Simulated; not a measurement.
Reactions of BFH₄OSn, SMILES `O[BH][SnH2][F]`.

Program: an electronic-structure code. Geometries: PBE0-D4/def2-TZVP. ΔE: electronic, gas phase. CCSD(T)/CBS is the MP2 limit (def2-TZVPP, def2-QZVPP) plus CCSD(T) − MP2 in def2-TZVPP, frozen cores. This one scheme is used for every species, atoms too. DFT in def2-TZVPP. Open shells (•) are unrestricted, without spin–orbit coupling. Spin–orbit coupling would lower the free atoms: a little for B, F, O; strongly for Sn. def2 core potentials past Kr. For As, Sn outer-core shells are correlated without core-valence functions, so the limit isn't a true one: a few kJ/mol of doubt a bond, and 10 to 20 or more in all where bonds break to atoms. Scalar relativity is left out up to krypton. Each species was taken in one conformer, which may not be the lowest.

```
                                                             reaction  CCSD(T)/CBS(def2) (kcal/mol)
               `O[BH][SnH2][F]` + `C#COC` → `C#[C][SnH2][F]` + `COBO`                         -56.9
               `O[BH][SnH2][F]` + `N=C=O` → `O=C=[N][SnH2][F]` + `BO`                         -10.8
               `O[BH][SnH2][F]` + `[AsH3]` → `[F][SnH2][AsH2]` + `BO`                         -12.8
                         `O[BH][SnH2][F]` → B• + F• + 4 H• + O• + Sn•                             ?
          `O[BH][SnH2][F]` + `BC(=C)S` → `[F][SnH2][SH]` + `BC(=C)BO`                         -27.4
           `O[BH][SnH2][F]` + `CC(N)S` → `CC(S)BO` + `[NH2][SnH2][F]`                             ?
`O[BH][SnH2][F]` + `C=[CH][AlH2]` → `C=[CH][SnH2][F]` + `O[BH][AlH2]`                             ?
                   `O[BH][SnH2][F]` + `N#CO` → `N#COBO` + `[F][SnH3]`                         -27.9
               `O[BH][SnH2][F]` + `CCCF` → `OBCF` + `C[CH2][SnH2][F]`                          -0.1
   `O[BH][SnH2][F]` + `FB(F)[SiH3]` → `OBB(F)[SiH3]` + `[F][SnH2][F]`                          34.3
```

(1) Fill in the missing values. (Estimate.)

Largest T1 diagnostic: 0.018, for `N=C=O`.

Answers

(1) The calculation gave: `O[BH][SnH2][F]` → B• + F• + 4 H• + O• + Sn•: +627.8 kcal/mol; `O[BH][SnH2][F]` + `CC(N)S` → `CC(S)BO` + `[NH2][SnH2][F]`: -18.2 kcal/mol; `O[BH][SnH2][F]` + `C=[CH][AlH2]` → `C=[CH][SnH2][F]` + `O[BH][AlH2]`: +16.2 kcal/mol.

Wall-clock times of runs on species here (4 to 12 atoms): PBE0-D4/def2-TZVPP single point (27 runs), 0.35 to 6 s each on 2 to 4 threads; PBE0-D4/def2-TZVP relaxation (27 runs), 1.4 s to 1.7 min each on 2 to 4 threads; CCSD(T)/def2-QZVPP single point (7 runs), 3.9 s to 2.5 min each on 2 threads, plus one NVIDIA H100 GPU for 4 of the runs; PBE0-D4/def2-TZVP vibrational analysis (23 runs), 4.7 s to 3.2 min each on 2 to 4 threads. They ran on various AMD EPYC, Arm Neoverse and Intel Xeon processors (where recorded). Some hosts and some GPUs were shared, so the times are rough. The program was a development build.
